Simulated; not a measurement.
A nudged elastic band was laid between two geometries of CH$_{8}$FNSi$_{2}$ (13 atoms, charge 0, multiplicity 1).

Level of theory: RKS PBE0-D4/def2-SVP.

```json
{
 "movable images": "9",
 "climbing image": "yes",
 "spring": "5.0 eV/Å²",
 "optimiser": "quadratic models (default)",
 "start path": "IDPP",
 "force threshold": "0.03 eV/Å",
 "iteration limit": "60",
 "end points": "relaxed"
}
```

Initial state:

```xyz
13
Properties=species:S:1:pos:R:3
N 0.288 1.319 -0.849
C -0.321 0.254 -0.164
F -1.756 0.315 -0.202
Si 0.122 0.326 1.694
Si 0.121 -1.408 -0.999
H 0.094 2.235 -0.452
H 0.094 1.337 -1.848
H -0.683 -0.678 2.447
H -0.201 1.703 2.179
H 1.576 0.053 1.894
H -0.205 -1.278 -2.454
H -0.684 -2.508 -0.397
H 1.575 -1.704 -0.835
```

Final state:

```xyz
13
Properties=species:S:1:pos:R:3
N -0.390 1.215 -0.956
C -0.410 0.158 -0.031
F -1.718 -0.078 0.515
Si 0.680 0.579 1.482
Si 0.064 -1.482 -0.893
H -0.632 2.121 -0.559
H -0.952 1.051 -1.788
H 0.500 -0.455 2.540
H 0.238 1.913 1.994
H 2.118 0.646 1.087
H 1.494 -1.452 -1.320
H -0.816 -1.627 -2.093
H -0.156 -2.626 0.037
```

**Question.** Which bonds break or form, and what moves?

**Answer.** No bond is made or broken. The dihedral Si4–C2–Si5–H13 goes from -57 to 64°. The two ends are copies of one structure, up to a mirror image or an exchange of like atoms.

**Question.** Give the energies along the band, and the barrier.

**Answer.** The forces met the threshold. The highest image is number 5 of 0 to 10, 0.110 eV above the ends, which have the same energy within 2 meV. A vibrational analysis at the climbing image gives one clearly imaginary mode, 156i cm⁻¹: a first-order saddle point.

```json
{"image": "0", "path coordinate (Å)": "0.00", "energy (eV)": "0.000", "dihedral Si4–C2–Si5–H13 (°)": "-57"}
{"image": "1", "path coordinate (Å)": "0.46", "energy (eV)": "0.010", "dihedral Si4–C2–Si5–H13 (°)": "-45"}
{"image": "2", "path coordinate (Å)": "0.93", "energy (eV)": "0.036", "dihedral Si4–C2–Si5–H13 (°)": "-33"}
{"image": "3", "path coordinate (Å)": "1.39", "energy (eV)": "0.070", "dihedral Si4–C2–Si5–H13 (°)": "-21"}
{"image": "4", "path coordinate (Å)": "1.85", "energy (eV)": "0.099", "dihedral Si4–C2–Si5–H13 (°)": "-9"}
{"image": "5", "path coordinate (Å)": "2.32", "energy (eV)": "0.110", "dihedral Si4–C2–Si5–H13 (°)": "3"}
{"image": "6", "path coordinate (Å)": "2.79", "energy (eV)": "0.098", "dihedral Si4–C2–Si5–H13 (°)": "15"}
{"image": "7", "path coordinate (Å)": "3.26", "energy (eV)": "0.070", "dihedral Si4–C2–Si5–H13 (°)": "27"}
{"image": "8", "path coordinate (Å)": "3.73", "energy (eV)": "0.036", "dihedral Si4–C2–Si5–H13 (°)": "39"}
{"image": "9", "path coordinate (Å)": "4.20", "energy (eV)": "0.010", "dihedral Si4–C2–Si5–H13 (°)": "52"}
{"image": "10", "path coordinate (Å)": "4.67", "energy (eV)": "0.000", "dihedral Si4–C2–Si5–H13 (°)": "64"}
```

**Question.** What is the geometry of the highest image?

**Answer.** 
```xyz
13
Properties=species:S:1:pos:R:3
N -0.251 1.285 -0.943
C -0.418 0.189 -0.078
F -1.779 0.013 0.342
Si 0.540 0.497 1.546
Si 0.098 -1.463 -0.927
H -0.527 2.174 -0.532
H -0.692 1.182 -1.854
H 0.210 -0.562 2.542
H 0.120 1.834 2.070
H 2.011 0.499 1.288
H 0.715 -1.177 -2.258
H -1.103 -2.328 -1.106
H 1.095 -2.179 -0.075
```

**Question.** What are the harmonic wavenumbers there?

**Answer.** 156i, 153, 175, 213, 254, 303, 366, 465, 530, 572, 608, 653, 680, 744, 847, 895, 900, 931, 934, 938, 945, 952, 1250, 1260, 1654, 2224, 2230, 2236, 2244, 2254, 2256, 3535, 3627 cm⁻¹.

The run took 3.3 min on 2 threads of Arm Neoverse V1, on a shared host, peak memory 0.29 GiB.
